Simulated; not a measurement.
The numbers below are computed, except where a source is named.
Species: Ni V. Configuration: [Ar] 3d5.5 4f0.5 (fractional occupations, a model configuration). Code: a radial shooting solver on a logarithmic mesh with Libxc functionals. Model: Dirac Kohn-Sham, PBE, spin-unpolarised, spherical densities, point nucleus; open shells fill j = l - 1/2 first.

X-ray form factor f0, the Fourier transform of the density (f0(0) = 24):

sin(theta)/lambda (1/angstrom),f0 (electrons)
0.05,23.693
0.1,22.924
0.15,21.928
0.2,20.791
0.25,19.527
0.3,18.175
0.4,15.441
0.5,12.985
0.6,10.989
0.8,8.360
1,6.965
1.25,5.949
1.5,5.140
2,3.661

The calculation behind this took 0.15 s of wall time on one thread of Arm Neoverse N1. The host was shared with other jobs, which can slow a run.
